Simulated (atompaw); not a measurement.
**Scattering properties, PAW (atompaw) potential for thallium**

Tl (Z = 81), PAW, made with atompaw 4.2.0.5 (PBEsol, scalar-relativistic). Core [Xe] 4f14 5d10, reference 6s2 6p1. Waves: 6s (bound): rc 2.75 bohr; 6s channel at 0.05 Ry: rc 2.75 bohr; 6p (bound): rc 2.65 bohr; 6p channel at 0.9 Ry: rc 2.65 bohr; 6d channel at 0.15 Ry: rc 2.75 bohr; 6d channel at 2 Ry: rc 2.75 bohr. Local part: bessel scheme, radius 2.50 bohr. Core correction: smooth core density matched at 1.95 bohr. Augmentation charge: besselshape compensation charge, radius 2.10 bohr; PAW radius 2.75 bohr; waves and projectors: custom polynom2 7 10 vanderbiltortho.

The phase is arctan(r·u′/u) with u = r·R(r), unwrapped; energies in Ry, scanned from -3 to 5 Ry. A pole is an energy at which the radial function vanishes at the test radius. The pseudo phase is shifted by a multiple of π to meet the all-electron one at the reference energy, and phase errors are pseudo minus all-electron; the curves can meet again beyond the range given. Levels narrower than the energy grid can be missing from the lists of poles.

```csv
channel,radius (bohr),reference energy (Ry),"poles, all-electron","poles, pseudo",unbroken range about the reference energy with phases within 0.05 rad,phase error 1 Ry above the reference energy (rad)
s,2.75,-0.71,0.46,"0.46, 4.46",below 2.6,-0.000
p,2.75,-0.17,2.01,2.01,below 4.4,-0.000
d,2.75,0.15,"-0.99, 4.59",-0.33,-0.2 to 4.9,+0.015
```

Note: ghost state, extra bound levels that the all-electron valence spectrum of the same l lacks: d at -5.0 eV. A true bound ghost makes a file unfit for plane-wave use.

Phases in the s channel:

```
E (Ry)  all-electron  pseudo
 -3.00         1.303   1.302
 -2.52         1.256   1.256
 -2.04         1.175   1.174
 -1.56         0.988   0.988
 -1.08         0.284   0.284
 -0.60        -1.050  -1.050
 -0.12        -1.419  -1.419
  0.36        -1.552  -1.552
  0.84        -1.628  -1.628
  1.32        -1.688  -1.689
  1.80        -1.747  -1.752
  2.28        -1.822  -1.840
  2.76        -1.938  -2.018
  3.24        -2.174  -2.761
  3.72        -2.834  -4.284
  4.20        -3.863  -4.624
  4.68        -4.290  -4.777
```

Cost: the atompaw run behind this needed 11 s (wall time) on one thread (processor not recorded).
